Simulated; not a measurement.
C2H5FSSi can be A, `FC1C[SiH2]S1`, or B, `F/C=C(\[SiH3])S`.

Calculated with an electronic-structure code (gas phase, PBE0-D4/def2-TZVP geometries, no zero-point term in ΔE). CBS: MP2 limit from def2 TZ/QZ plus the TZ coupled-cluster correction, frozen cores. DFT in def2-TZVPP. B3LYP here is the variant with VWN-RPA as its local correlation; programs differ in this. Each species was taken in one conformer, which may not be the lowest.

A:

Z-matrix (Å, degrees):
```
C
C 1 1.526
F 1 1.371 2 112.6
S 1 1.847 2 103.6 3 120.3
H 1 1.091 2 113.5 3 -121.7
Si 2 1.880 1 93.7 3 -135.4
H 2 1.092 1 108.2 3 -23.7
H 2 1.090 1 114.4 3 98.0
H 6 1.485 2 115.5 1 -100.7
H 6 1.485 2 117.9 1 128.7
```

B:

Z-matrix (Å, degrees):
```
Si
C 1 1.878
H 1 1.483 2 110.2
H 1 1.483 2 110.2 3 -121.3
H 1 1.485 2 107.2 3 119.3
C 2 1.325 1 120.3 3 62.3
S 2 1.753 1 116.1 3 -117.6
F 6 1.344 2 120.5 1 -0.0
H 6 1.085 2 127.5 1 -180.0
H 7 1.346 2 98.1 1 179.2
```

(1) Which is lower in electronic energy at CCSD(T)/CBS, and by how much? (An estimate is asked.)

(2) Give E(B) − E(A) in kcal/mol with MP2/def2-TZVPP, CCSD(T)/def2-TZVPP, r2SCAN-D4, HF/def2-TZVPP, B2PLYP, B3LYP, CCSD/def2-TZVPP. (Best estimate.)

Largest T1 diagnostic: 0.013.

Answers

(1) The program gave: A, by 30.6 kcal/mol.

(2) The program gave: MP2/def2-TZVPP 31.8, CCSD(T)/def2-TZVPP 29.3, r2SCAN-D4 30.6, HF/def2-TZVPP 27.1, B2PLYP 28.2, B3LYP 26.4, CCSD/def2-TZVPP 29.5. None reverses the order clearly.

From PBE to PBE0 (25 % exact exchange), in def2-TZVPP and without D4, E(B) − E(A) moves by +2.8 kcal/mol. In def2-TZVPP, CCSD(T) changes the Hartree–Fock value by +2.2 kcal/mol (the triples alone add −0.2 kcal/mol) and MP2 changes it by +4.7 kcal/mol.

Wall-clock times of runs on species here (10 atoms): PBE0-D4/def2-TZVPP single point (2 runs), 2.6 to 3.2 s each; r2SCAN-D4/def2-TZVPP single point (2 runs), 3.9 to 5.5 s each; PBE0-D4/def2-TZVP relaxation (2 runs), 21 to 80 s each; CCSD(T)/def2-TZVPP single point (2 runs), 1.7 to 2.2 min each. They ran on 4 threads of Arm Neoverse V1 or Arm Neoverse V2. The hosts were shared, so the times are rough. The program was a development build.
